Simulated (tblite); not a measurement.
C₆H₁₄ClFSi.
Cartesian coordinates in Å at the GFN2-xTB level; atoms count from 1:
```
atom  x, y, z in Å
C1     1.9039   -1.3104   -0.8816
C2     1.4149   -0.6434    0.3969
C3     0.1181    0.1807    0.2770
C4    -0.1634    0.7679    1.6648
Si5    0.3740    1.6213   -0.9814
C6    -1.0707   -0.6707   -0.1604
C7    -2.4343   -0.0080   -0.0606
F8    -0.9102   -1.0611   -1.4707
Cl9   -1.1679   -2.2179    0.7803
H10    1.2118   -2.0746   -1.2218
H11    2.0290   -0.5803   -1.6785
H12    2.8657   -1.7850   -0.6970
H13    2.1954    0.0332    0.7548
H14    1.2794   -1.4092    1.1651
H15   -0.9966    1.4656    1.6534
H16   -0.3830   -0.0258    2.3786
H17    0.7147    1.3047    2.0167
H18   -0.5811    2.6857   -0.6532
H19    0.1731    1.1933   -2.3599
H20    1.7304    2.1274   -0.7733
H21   -2.7189    0.1340    0.9764
H22   -2.4179    0.9495   -0.5761
H23   -3.1714   -0.6500   -0.5395
```

Computed values, GFN2-xTB/tblite, gas phase, harmonic and unscaled. The method is semi-empirical: single wavenumbers can be off by several per cent or more. Modes of hydrogen on silicon can be 10 to 20 % off. One conformer, not necessarily the lowest.

Harmonic wavenumbers (cm⁻¹): 54.5, 94.3, 138.8, 169.6, 209.5, 213.4, 224.1, 231.5, 263.7, 288.4, 294.0, 341.7, 357.4, 366.6, 386.4, 424.4, 514.7, 560.9, 586.4, 607.7, 646.0, 770.7, 792.7, 797.5, 809.5, 865.7, 899.3, 945.9, 1034.4, 1046.7, 1064.6, 1082.0, 1107.3, 1130.2, 1159.9, 1184.8, 1220.2, 1280.4, 1353.9, 1391.5, 1418.2, 1422.0, 1463.0, 1475.0, 1494.1, 1499.2, 1507.1, 1511.5, 1515.6, 2236.7, 2278.2, 2327.0, 2952.8, 2972.6, 3007.4, 3026.0, 3029.2, 3029.7, 3032.2, 3035.6, 3040.3, 3063.2, 3070.4.

A = 1427, B = 991.3, C = 870.9 MHz; mass 168.054 u (most abundant isotopes); point group C1, symmetry number 1.

Q: Zero-point energy?

A: ½Σν̃ = 40159 cm⁻¹ = 114.82 kcal/mol.

Q: Entropy at 350 K, 1 bar (ideal gas, RRHO, classical rotation)?

A: Translation 42.09, rotation 30.42, vibration 42.68: S = 115.2 cal/(mol K).

Q: And Cp and H(350 K) − H(0)?

A: Cp = 54.86 cal/(mol K), of which vibrations give 46.91 (their classical limit is 63 R = 125.2); H(350 K) − H(0) = 11.09 kcal/mol without the zero-point energy, 8.30 from vibrations.

Q: Blend soft modes into free rotors: weight 1/[1 + (100 cm⁻¹/ν̃)⁴] for the oscillator and the rest for a rotor with moment μB/(μ + B), μ = h/(8π²ν), B = 10⁻⁴⁴ kg m². What vibrational entropy results?

A: 40.89 cal/(mol K) in place of 42.68, which changes −T·S at 350 K by +0.63 kcal/mol.

Q: Which modes carry the vibrational entropy at 350 K?

A: 54.5 cm⁻¹: 4.96; 94.3 cm⁻¹: 3.88; 138.8 cm⁻¹: 3.13; 169.6 cm⁻¹: 2.74; 209.5 cm⁻¹: 2.34; 213.4 cm⁻¹: 2.31 cal/(mol K); the other 57 give 23.31 together.

Q: How do the functions run with temperature in this model?

A: 
```tsv
T (K)	S (cal/(mol K))	Cp (cal/(mol K))	H − H(0) (kcal/mol)	G − H(0) (kcal/mol)	ln q(vib)
50	59.3	12.4	0.47	-2.49	0.34
100	70.5	21.2	1.31	-5.74	1.40
298.15	106.9	48.7	8.40	-23.47	7.77
373.15	118.8	57.5	12.39	-31.94	10.33
500	137.5	70.2	20.52	-48.21	14.61
750	169.6	88.4	40.51	-86.71	22.64
1000	196.8	100.5	64.21	-132.61	30.04
```

q(vib) and H(0) count from the zero-point level.

Hindered rotation and anharmonicity are outside this model. Other conformers, if any are populated, would add a mixing term that is left out. The structure is chiral; the term R ln 2 for an equal mix with its mirror image is left out.

Run time: the GFN2-xTB harmonic vibrations run behind this (23 atoms in its input) took 2 s on one thread of Arm Neoverse N1, with a peak memory of 0.18 GiB. The host was shared with other jobs, which can slow a run.
